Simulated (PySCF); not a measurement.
## Finite-field polarisability of Po (polonium, neutral)

[Xe] 4f14 5d10 6s2 6p4, high-spin 3P determinant. Computed with PySCF 2.14 in aug-cc-pVTZ-PP with ECP60MDF (6s5p4d2f, 55 functions), with a scalar-relativistic core potential. Frozen: 5s2 5p6 5d10. Energy changes in a uniform field (μhartree):

```
axis  F (au)        HF       MP2      CCSD   CCSD(T)
   x  0.0022   -99.973  -102.448  -102.575  -103.020
   x  0.0044  -400.064  -409.979  -410.489  -412.273
   y   0.002  -102.453  -105.359  -105.196  -105.930
   y   0.004  -410.148  -421.796  -421.148  -424.092
```

By symmetry the remaining axis equals x.

**Question.** Derive α along x at CCSD(T) from the two fields.

**Answer.** With ΔE = −αF²/2 − γF⁴/24, α = −(16 ΔE(F) − ΔE(2F))/(6F²) = 42.56 bohr³.

**Question.** And the mean polarisability at each level?

**Answer.** The components xx, yy, zz at CCSD(T) are 42.56, 52.95, 42.56, the third axis being equal by symmetry to one of the two computed. Means: HF 44.61, MP2 45.77, CCSD 45.78, CCSD(T) 46.03 bohr³. Reference: 44 ± 4 bohr³ (recommended; Schwerdtfeger and Nagle, table of static dipole polarizabilities (2023 update)).

Spin-orbit coupling is strong in this species (close to jj coupling), so the high-spin LS determinant is a model state, not a physical level.
